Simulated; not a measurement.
Po+, configuration [Hg] 6p3. All-electron calculation, non-relativistic Kohn-Sham, LB94 model potential, spin-unpolarised, spherical densities, point nucleus; relativity is left out, which matters for an element this heavy. Program: a radial shooting solver on a logarithmic mesh with Libxc functionals. Some entries of the table are withheld. Estimate them.

orbital  occ.  eigenvalue (hartree)  <1/r> (bohr^-1)  <r> (bohr)
1s          2             -3061.257            83.49     0.01800
2s          2             -519.9426            19.71     0.07559
2p          6             -501.5049            19.77         (1)
3s          2             -126.1248              (2)      0.1896
3p          6             -117.2227            7.653      0.1803
3d         10             -100.5420            7.596      0.1569
4s          2             -29.25401            3.392      0.4136
4p          6                   (3)            3.313      0.4153
4d         10             -17.96093            3.150      0.4171
4f         14              -7.96474            2.869      0.4187
5s          2              -5.58905            1.489      0.9002
5p          6              -4.21282            1.386      0.9587
5d         10              -1.93763            1.139       1.148
6s          2              -0.95902           0.5810       2.205
6p          3              -0.65046           0.4842         (4)

Answer. 
(1) 2p <r> (bohr): 0.06380
(2) 3s <1/r> (bohr^-1): 7.688
(3) 4p eigenvalue (hartree): -25.29628
(4) 6p <r> (bohr): 2.622

Run time: the calculation behind this needed 0.75 s of wall time on one thread (processor not recorded).
